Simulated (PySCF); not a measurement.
Screening by computed properties: pick the candidate that meets the target.

Species are written as SMILES; each is one conformer at its optimised geometry, gas phase, non-relativistic unless stated. Electronic properties by PySCF.

Dipoles, sizes and rotational constants follow the conformer. The torsions of the flexible species, by atom-mapped SMILES:
- `[CH3:1][CH2:2][n:3]1[n:4][n:5][cH:6][c:7]1[C:8]([F:9])([F:10])[F:11]`: C1–C2–N3–N4 -89°, C6–C7–C8–F9 120°
- `[CH3:1][CH2:2][P@H+:3]([CH3:4])[CH2:5][O:6][CH3:7]`: C1–C2–P3–C4 -175°, C2–P3–C5–O6 -176°, P3–C5–O6–C7 177°
- `[O:1]=[C:2]1[CH:3]=[C:4]([F:5])[C:6](=[O:7])[C:8]([CH2:9][F:10])=[CH:11]1`: C6–C8–C9–F10 180°
- `[OH:1][CH2:2][c:3]1[n:4][cH:5][c:6]([F:7])[o:8]1`: O1–C2–C3–N4 24°, H–O1–C2–C3 -36°
- `[CH:1]#[C:2][CH2:3][Si@:4]([CH3:5])([C:6]#[N:7])[CH:8]([CH3:9])[CH3:10]`: C2–C3–Si4–C5 -67°, C3–Si4–C8–C9 177°
- `[CH3:1][N:2]([CH3:3])[Si@@H:4]([F:5])[CH2:6]/[CH:7]=[CH:8]\[F:9]`: C1–N2–Si4–F5 -164°, N2–Si4–C6–C7 -50°, Si4–C6–C7–C8 109°

**Question.** Wanted: HOMO energy above -7.6 eV (PBE0/pcSseg-1) and smallest rotational constant above 0.8 GHz (GFN2-xTB), at GFN2-xTB geometries. Which candidate meets both?
A. `OCc1ncc(F)o1` (C4H4FNO2)
B. `C1(C=C(F)C(=O)C(=C1)CF)=O` (C7H4F2O2)
C. `FP` (FH2P)
D. `CC[P@H+](C)COC` ([C5H14OP]+)
E. `CCn1nncc1C(F)(F)F` (C5H6F3N3)

**Answer.** A. Computed values:
```csv
species,HOMO energy,smallest rotational constant
CC[P@H+](C)COC ([C5H14OP]+),-12.03 eV,0.942 GHz
C1(C=C(F)C(=O)C(=C1)CF)=O (C7H4F2O2),-8.40 eV,0.580 GHz
CCn1nncc1C(F)(F)F (C5H6F3N3),-8.11 eV,0.743 GHz
FP (FH2P),-7.97 eV,14.678 GHz
OCc1ncc(F)o1 (C4H4FNO2),-7.27 eV,1.080 GHz
```

**Question.** Wanted: HOMO–LUMO gap between 6 eV and 7 eV (PBE0/pcSseg-1) and dipole moment below 3 D (PBE0/pcSseg-1), at GFN2-xTB geometries. Which candidate meets both?
A. `n1n(c(C(F)(F)F)cn1)CC` (C5H6F3N3)
B. `C#CC[Si@](C)(C#N)C(C)C` (C8H13NSi)
C. `CN(C)[Si@@H](F)C/C=C\F` (C5H11F2NSi)
D. `FP` (FH2P)
E. `O=C1C=C(F)C(=O)C(CF)=C1` (C7H4F2O2)

**Answer.** C. Computed values:
```
                            species  HOMO–LUMO gap  dipole moment
 O=C1C=C(F)C(=O)C(CF)=C1 (C7H4F2O2)        4.35 eV         0.68 D
CN(C)[Si@@H](F)C/C=C\F (C5H11F2NSi)        6.92 eV         0.87 D
   n1n(c(C(F)(F)F)cn1)CC (C5H6F3N3)        7.21 eV         2.62 D
                          FP (FH2P)        7.31 eV         1.80 D
  C#CC[Si@](C)(C#N)C(C)C (C8H13NSi)        7.59 eV         3.57 D
```

Cost: 7 timed runs behind this (PBE0/pcSseg-1 NMR shielding; inputs of 4 to 23 atoms) took 2.8 s to 1.9 min of wall time each (median 48 s), on one thread of various Arm Neoverse and Intel Xeon processors (where recorded). Some hosts were shared with other jobs.
